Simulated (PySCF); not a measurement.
HClFGaO (SMILES [OH][Ga]([F])[Cl]), singlet, at a GFN2-xTB geometry (such geometries of metal compounds can be far from the true shape); HF/6-31G*, COSMO(chloroform) in PySCF.

PySCF was given this input:
```python
from pyscf import gto, scf, solvent

mol = gto.Mole()
mol.atom = '''
    Ga    0.04115177   -0.20647953    0.12911652
    F    -1.25848463   -1.40073536    0.20520878
    Cl   -0.16447060    1.56060113   -0.91195305
    O     1.43507699   -0.74075535    1.02477718
    H     1.36604110   -1.59669267    1.45549337
'''
mol.basis = '6-31g*'
mol.verbose = 4
mol.build()

mf = scf.RHF(mol)
mf = mf.PCM()
mf.with_solvent.method = 'COSMO'
mf.with_solvent.eps = 4.7113
mf.kernel()
mf.analyze()
```

Problem. What does PySCF print? Leave out banner, timings and long lists.

Solution. 
```
PySCF version 2.14.0

[INPUT] verbose = 4
[INPUT] num. atoms = 5
[INPUT] num. electrons = 66
[INPUT] charge = 0
[INPUT] spin (= nelec alpha-beta = 2S) = 0
[INPUT] symmetry False subgroup None
[INPUT] Mole.unit = angstrom
[INPUT] Symbol           X                Y                Z      unit          X                Y                Z       unit  Magmom
[INPUT]  1 Ga     0.041151770000  -0.206479530000   0.129116520000 AA    0.077765574841  -0.390189762029   0.243994860957 Bohr   0.0
[INPUT]  2 F     -1.258484630000  -1.400735360000   0.205208780000 AA   -2.378191282675  -2.647006203394   0.387788392556 Bohr   0.0
[INPUT]  3 Cl    -0.164470600000   1.560601130000  -0.911953050000 AA   -0.310804389543   2.949108725387  -1.723341502962 Bohr   0.0
[INPUT]  4 O      1.435076990000  -0.740755350000   1.024777180000 AA    2.711902478765  -1.399824736806   1.936548208904 Bohr   0.0
[INPUT]  5 H      1.366041100000  -1.596692670000   1.455493370000 AA    2.581443553900  -3.017311851401   2.750483845420 Bohr   0.0

nuclear repulsion = 367.923886330451
number of shells = 34
number of NR pGTOs = 204
number of NR cGTOs = 80
basis = 6-31g*
ecp = {}

******** <class 'pyscf.solvent._attach_solvent.PCMRHF'> ********
method = PCMRHF
initial guess = minao
damping factor = 0
level_shift factor = 0
DIIS = <class 'pyscf.scf.diis.CDIIS'>
diis_start_cycle = 1
diis_space = 8
diis_damp = 0
SCF conv_tol = 1e-09
SCF conv_tol_grad = None
SCF max_cycles = 50
direct_scf = True
direct_scf_tol = 1e-13
******** <class 'pyscf.solvent.pcm.PCM'> (In testing) ********

WARN: PCM is an experimental feature. It is still in testing.
Features and APIs may be changed in the future.

lebedev_order = 29 (302 grids per sphere)
eps = 4.7113
frozen = False
Set gradient conv threshold to 3.16228e-05
Initial guess from minao.
PCM E_diel = -0.000404419992209719
Solvent Energy = -0.000404419992209719
init E= -2556.97689998484
  HOMO = -0.462330835182339  LUMO = -0.0486406484864941  gap/eV = 11.25708
PCM E_diel = -0.0193102464593842
Solvent Energy = -0.0193102464593842
cycle= 1 E= -2557.3558770817  delta_E= -0.379  |g|= 0.731  |ddm|= 2.44
  HOMO = -0.438253431896166  LUMO = 0.0658610950970706  gap/eV = 13.71765
PCM E_diel = -0.0101344826576361
Solvent Energy = -0.0101344826576361
cycle= 2 E= -2557.42338951589  delta_E= -0.0675  |g|= 0.484  |ddm|= 0.865
  HOMO = -0.486514750941499  LUMO = 0.0673346018254954  gap/eV = 15.07101
PCM E_diel = -0.0125757184014085
Solvent Energy = -0.0125757184014085
cycle= 3 E= -2557.4592585266  delta_E= -0.0359  |g|= 0.0407  |ddm|= 0.292
  HOMO = -0.487596782097468  LUMO = 0.072179260697538  gap/eV = 15.23228
PCM E_diel = -0.0127072400053603
Solvent Energy = -0.0127072400053603
cycle= 4 E= -2557.45977641396  delta_E= -0.000518  |g|= 0.013  |ddm|= 0.0556
  HOMO = -0.486085660188652  LUMO = 0.0727105136803883  gap/eV = 15.20562
PCM E_diel = -0.0126903818523112
Solvent Energy = -0.0126903818523112
cycle= 5 E= -2557.45983088669  delta_E= -5.45e-05  |g|= 0.0043  |ddm|= 0.0189
  HOMO = -0.486007144105346  LUMO = 0.07247779808668  gap/eV = 15.19715
PCM E_diel = -0.0126909512199654
Solvent Energy = -0.0126909512199654
cycle= 6 E= -2557.45983673185  delta_E= -5.85e-06  |g|= 0.00123  |ddm|= 0.00528
  HOMO = -0.486163868231368  LUMO = 0.0724579175783053  gap/eV = 15.20087
PCM E_diel = -0.0126951156531638
Solvent Energy = -0.0126951156531638
cycle= 7 E= -2557.45983788033  delta_E= -1.15e-06  |g|= 0.000409  |ddm|= 0.00276
  HOMO = -0.48607840236786  LUMO = 0.0724521533828986  gap/eV = 15.19839
PCM E_diel = -0.0126939292221849
Solvent Energy = -0.0126939292221849
cycle= 8 E= -2557.4598380169  delta_E= -1.37e-07  |g|= 0.000106  |ddm|= 0.00108
  HOMO = -0.486103341749103  LUMO = 0.0724470061452984  gap/eV = 15.19893
PCM E_diel = -0.0126936257938083
Solvent Energy = -0.0126936257938083
cycle= 9 E= -2557.45983802515  delta_E= -8.25e-09  |g|= 3.06e-05  |ddm|= 0.000292
  HOMO = -0.486100803682641  LUMO = 0.0724485978679037  gap/eV = 15.19890
PCM E_diel = -0.0126935494705213
Solvent Energy = -0.0126935494705213
cycle= 10 E= -2557.45983802559  delta_E= -4.45e-10  |g|= 1.28e-05  |ddm|= 6.01e-05
  HOMO = -0.486100083341743  LUMO = 0.0724483932133744  gap/eV = 15.19888
PCM E_diel = -0.0126935399566028
Solvent Energy = -0.0126935399566028
Extra cycle  E= -2557.45983802563  delta_E= -4.27e-11  |g|= 8.13e-06  |ddm|= 1.63e-05
converged SCF energy = -2557.45983802563
**** SCF Summaries ****
Total Energy =                       -2557.459838025634781
Nuclear Repulsion Energy =             367.923886330451069
One-electron Energy =                -4296.228608699000688
Two-electron Energy =                 1370.857577882871283
Two-electron Coulomb Energy =         1490.836517609259545
DFT Exchange-Correlation Energy =     -119.978939726388262
HOMO-LUMO gap [eV] =                    15.198878206424231
**** MO energy ****
MO #1   energy= -378.895301697445  occ= 2
MO #2   energy= -104.828478363543  occ= 2
MO #3   energy= -48.2696311304608  occ= 2
MO #4   energy= -42.6027733741536  occ= 2
MO #5   energy= -42.5988887777031  occ= 2
MO #6   energy= -42.5981463002425  occ= 2
MO #7   energy= -26.2491437197405  occ= 2
MO #8   energy= -20.5647820507991  occ= 2
MO #9   energy= -10.5697144334334  occ= 2
MO #10  energy= -8.03784671861568  occ= 2
MO #11  energy= -8.03529927278847  occ= 2
MO #12  energy= -8.03517226323175  occ= 2
MO #13  energy= -6.48766853037256  occ= 2
MO #14  energy= -4.58397685640052  occ= 2
MO #15  energy= -4.57939803016427  occ= 2
MO #16  energy= -4.57807501045895  occ= 2
MO #17  energy= -1.52505002966237  occ= 2
MO #18  energy= -1.34808983054691  occ= 2
MO #19  energy= -1.27869137236103  occ= 2
MO #20  energy= -1.27165003143731  occ= 2
MO #21  energy= -1.27130969971772  occ= 2
MO #22  energy= -1.26575285496409  occ= 2
MO #23  energy= -1.24062859636875  occ= 2
MO #24  energy= -1.09732702818682  occ= 2
MO #25  energy= -0.693805055273099 occ= 2
MO #26  energy= -0.647515535731111 occ= 2
MO #27  energy= -0.61209177642596  occ= 2
MO #28  energy= -0.605798366128877 occ= 2
MO #29  energy= -0.550651719332554 occ= 2
MO #30  energy= -0.524440704868192 occ= 2
MO #31  energy= -0.513154268621779 occ= 2
MO #32  energy= -0.486771729464142 occ= 2
MO #33  energy= -0.486100083341743 occ= 2
MO #34  energy= 0.0724483932133744 occ= 0
MO #35  energy= 0.094356195186879  occ= 0
MO #36  energy= 0.146336560388893  occ= 0
MO #37  energy= 0.153001827549183  occ= 0
MO #38  energy= 0.235268991065351  occ= 0
MO #39  energy= 0.236864776130628  occ= 0
MO #40  energy= 0.306397676458126  occ= 0
MO #41  energy= 0.369831138275809  occ= 0
 ** Mulliken pop on meta-lowdin orthogonal AOs  **
 ** Mulliken pop  **
 ** Mulliken atomic charges  **
charge of    0Ga =      1.23746
charge of    1F =     -0.55858
charge of    2Cl =     -0.27492
charge of    3O =     -0.75993
charge of    4H =      0.35596
Dipole moment(X, Y, Z, Debye):  0.58840, -0.50205,  0.52642
```
